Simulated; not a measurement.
Coupled-cluster diagnostics for Ru(PH3)2(CO)3 (C₃H₆O₃P₂Ru).

Geometry of the singlet (PBE-D4/def2-SVP):

Cartesian coordinates in Å:
```
Ru 0.002 -0.010 0.002
P -0.483 2.210 -0.484
H 0.080 2.814 -1.654
H -0.127 3.231 0.455
H -1.844 2.603 -0.695
P 0.488 -2.232 0.489
H 1.839 -2.610 0.772
H 0.201 -3.246 -0.480
H -0.131 -2.860 1.616
C 1.093 -0.107 -1.575
O 1.750 -0.136 -2.542
C -1.869 -0.432 -0.097
O -3.014 -0.657 -0.163
C 0.775 0.534 1.673
O 1.240 0.897 2.683
```

In the def2 sets Ru takes a core potential; there is no spin–orbit coupling. Correlated methods freeze 16 core orbitals; core or outer-core shells of Ru are correlated, in sets that lack core-valence functions.

(1) Estimate the CCSD(T) correlation energy, the shares of MP2 and (T), T1 and the reference's ⟨S²⟩ for: charge 0, singlet, own geometry in def2-SVP; and the rough time on 2 threads of AMD EPYC 7R13 on a shared host and a share (18 GiB) of an NVIDIA H100 80GB HBM3.

## Answers

(1) 
| state | basis | correlation (eV) | MP2 share (%) | (T) share (%) | T1 | ⟨S²⟩ (pure) | wall time |
| --- | --- | --- | --- | --- | --- | --- | --- |
| charge 0, singlet, own geometry | def2-SVP | -48.106 | 98.4 | 4.7 | 0.023 | 0.00 (0.00) | 8 s |
Customary marks for T1 are 0.02 (closed shells), 0.045 (open shells) and about 0.05 (3d metals). T1 exceeds 0.02 in 1 of 1 rows and 0.045 in 0; the higher it lies, the less the single-reference result can be trusted.
